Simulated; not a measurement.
Born–Oppenheimer molecular dynamics of CH7B2FOSi (13 atoms, charge 0, multiplicity 1). It starts from a relaxed structure.

These are results of RKS r2SCANh-D4/6-31G, not measurements.

```
ensemble        : NVT, Langevin thermostat
time step       : 0.5 fs
steps asked     : 206
set temperature : 300 K
friction        : 0.01 /fs
seed            : 362639
```

First frame:

```xyz
13
Properties=species:S:1:pos:R:3
B -1.805 -1.774 0.333
O -0.835 -0.849 -0.006
C -0.709 0.404 0.652
F 0.029 0.191 1.911
B 0.394 1.358 0.054
Si 1.896 0.565 -1.038
H -1.773 -2.806 -0.254
H -2.623 -1.491 1.159
H -1.691 0.782 0.946
H 0.327 2.512 0.346
H 1.390 0.401 -2.449
H 2.317 -0.786 -0.543
H 3.102 1.458 -1.097
```

**Question.** What does the run give?

**Answer.** The run went to its last step.

```yaml
steps_done: 206
time_covered: 103 fs
mean_temperature_over_the_second_half: 234 K
spread_of_the_potential_energy_over_the_second_half: 5.0 meV per atom
mean_potential_energy_of_the_second_half_above_the_start: 24.3 meV per atom
```

The mean temperature of the second half is 22 % below the set value. A run of 0.1 ps of so small a system gives no equilibrium averages. Limits of this set-up: no polarisation functions.

**Question.** What happens to the structure?

**Answer.** The same pairs are bonded in the first frame and the last. Pairs count as bonded within 1.25 times the sum of covalent radii (0.12 Å more for H–H). The details hang on the random start.

**Question.** How do temperature and energy run in time?

**Answer.** 
| time (fs) | T (K) | potential energy less start (eV) |
| --- | --- | --- |
| 0 | 277 | 0.000 |
| 5 | 181 | 0.132 |
| 10 | 101 | 0.255 |
| 15 | 130 | 0.247 |
| 20 | 144 | 0.222 |
| 25 | 187 | 0.216 |
| 30 | 168 | 0.205 |
| 35 | 224 | 0.149 |
| 40 | 200 | 0.153 |
| 45 | 154 | 0.234 |
| 50 | 190 | 0.258 |
| 55 | 192 | 0.241 |
| 60 | 218 | 0.223 |
| 65 | 229 | 0.227 |
| 70 | 209 | 0.332 |
| 75 | 224 | 0.352 |
| 80 | 227 | 0.366 |
| 85 | 181 | 0.440 |
| 90 | 248 | 0.368 |
| 95 | 310 | 0.276 |
| 100 | 299 | 0.351 |

Run time: 15 min on 2 threads of Arm Neoverse N1 (shared host), peak memory 0.16 GiB.
